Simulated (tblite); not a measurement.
Species: C5H2F3N.
Numbering: `[H]/[N:1]=[CH:2]\[C:3]#[C:4][C:5]([F:6])=[C:7]([F:8])[F:9]` (hydrogens: H10 on N1; H11 on C2)

Computed with GFN2-xTB (tblite), gas phase: L-BFGS steps from a force-field or distance-geometry start until the largest atomic force falls under 0.01 eV/Å.

The end geometry, which sets the zero of energy:
```
atom  x, y, z in Å
N1     -2.9863    0.9950    0.2256
C2     -2.4389   -0.1386    0.2107
C3     -1.0505   -0.4034    0.1007
C4      0.1521   -0.4923   -0.0003
C5      1.5349   -0.7110   -0.1136
F6      1.9650   -1.9863   -0.1160
C7      2.4309    0.2784   -0.2189
F8      3.7366    0.1274   -0.3258
F9      2.0925    1.5578   -0.2273
H10    -2.3507    1.7883    0.1501
H11    -3.0803   -1.0126    0.2888
```

Question: These geometries come from the run, each turned onto the end geometry. Order them by energy, lowest first.
A.
```
atom  x, y, z in Å
N1     -2.8931    1.0259    0.2160
C2     -2.4519   -0.1528    0.2122
C3     -1.0716   -0.4434    0.1035
C4      0.1233   -0.5062   -0.0016
C5      1.5035   -0.6959   -0.1108
F6      1.9783   -1.9499   -0.1166
C7      2.3799    0.3055   -0.2163
F8      3.6794    0.1490   -0.3201
F9      2.0111    1.5698   -0.2209
H10    -2.1270    1.6949    0.1354
H11    -3.1266   -0.9943    0.2932
```
B.
```
atom  x, y, z in Å
N1     -2.8864    1.0260    0.2163
C2     -2.4651   -0.1626    0.2093
C3     -1.0772   -0.3906    0.1051
C4      0.1289   -0.5035   -0.0050
C5      1.5172   -0.6899   -0.1079
F6      1.9835   -1.9512   -0.1181
C7      2.3901    0.3197   -0.2199
F8      3.6861    0.1091   -0.3191
F9      1.9732    1.5831   -0.2177
H10    -2.0985    1.6931    0.1335
H11    -3.1466   -1.0304    0.2975
```
C.
```
atom  x, y, z in Å
N1     -2.9216    1.0231    0.2204
C2     -2.4422   -0.1425    0.2106
C3     -1.0612   -0.4616    0.1002
C4      0.1433   -0.5365    0.0005
C5      1.5323   -0.7261   -0.1132
F6      2.0062   -1.9855   -0.1175
C7      2.3957    0.2916   -0.2160
F8      3.7046    0.1837   -0.3251
F9      2.0197    1.5599   -0.2206
H10    -2.2352    1.7727    0.1412
H11    -3.1361   -0.9761    0.2935
```
D.
```
atom  x, y, z in Å
N1     -2.8786    1.0247    0.2160
C2     -2.4718   -0.1641    0.2085
C3     -1.0972   -0.3738    0.1073
C4      0.1528   -0.5049   -0.0079
C5      1.5161   -0.6903   -0.1067
F6      1.9848   -1.9534   -0.1185
C7      2.3881    0.3241   -0.2205
F8      3.6951    0.0975   -0.3193
F9      1.9623    1.5907   -0.2170
H10    -2.0941    1.6931    0.1332
H11    -3.1523   -1.0409    0.2988
```
E.
```
atom  x, y, z in Å
N1     -2.8900    1.0251    0.2171
C2     -2.4483   -0.1537    0.2126
C3     -1.0782   -0.4894    0.1043
C4      0.1281   -0.5159    0.0006
C5      1.5138   -0.7084   -0.1142
F6      1.9728   -1.9761   -0.1147
C7      2.3854    0.3059   -0.2153
F8      3.6944    0.1789   -0.3227
F9      2.0317    1.5832   -0.2232
H10    -2.1634    1.7383    0.1361
H11    -3.1411   -0.9852    0.2934
```

Answer: C (0.004 eV), E (0.012 eV), A (0.046 eV), B (0.136 eV), D (0.327 eV).

In the order of the answer:

```tsv
step	E above end (eV)	largest force (eV/Å)	rms force component (eV/Å)	rms distance from end (Å)	rms bond change (Å)	bond most changed (Å)
19	0.004	0.08	0.034	0.061	0.002	C2–C3 +0.004
8	0.012	0.15	0.060	0.082	0.002	C2–C3 -0.003
4	0.046	0.89	0.237	0.091	0.005	C3≡C4 -0.009
2	0.136	1.24	0.362	0.102	0.009	C2–H11 +0.020
1	0.327	5.35	1.358	0.107	0.023	C3≡C4 +0.052
```

The cost below is that of the whole relaxation. Hardware: one thread, Arm Neoverse V1 (aarch64) (shared host). Cost: 0.23 s wall.
